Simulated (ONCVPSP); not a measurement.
# Ranking ONCV potentials for radon (Rn)

All share these settings but for the change named:

radon (Rn), optimised norm-conserving Vanderbilt (ONCV), made with ONCVPSP 4.0.1 (PBE, scalar-relativistic). Core [Xe] 4f14 5d10, reference 6s2 6p6. Waves: 6s: rc 1.75 bohr, ncon 3, nbas 7, qcut 3 1/bohr, 2 projectors, debl 1 Ha; 6p: rc 1.75 bohr, ncon 4, nbas 7, qcut 3.9 1/bohr, local. Local part: the p channel. Core correction: Teter function, fcfact 1.75, rcfact 1.6.

Test errors are all-electron minus pseudo excitation energies from the reference, over 6s2 6p5; 6s2 6p4; 6s2 6p3; 6s2 6p5.5. None of these files shows a bound ghost.

The base gives 247.1 meV.

Of 8 variants that were run, those that failed, showed a ghost or another fault, or gave nearly equal values are left out.

A variant can come out equal or close to the base, since the largest error may sit in a test that the change hardly touches while other tests move.

Problem. Rank these variants by their largest absolute test error, smallest first.
A. core correction Teter function, fcfact 4.1, rcfact 1.6
B. core correction Teter function, fcfact 7.4, rcfact 1.6
C. core correction Teter function, fcfact 3, rcfact 1.6
D. core correction Teter function, fcfact 1.7, rcfact 1.6
E. core correction Teter function, fcfact 2.1, rcfact 1.6

Solution. D (242.2 meV), E (280.3 meV), C (356.5 meV), A (443.5 meV), B (647.6 meV).

Run times: 6 timed runs behind this took 3.1 to 3.3 s of wall time each (median 3.2 s), on one thread (processor not recorded).
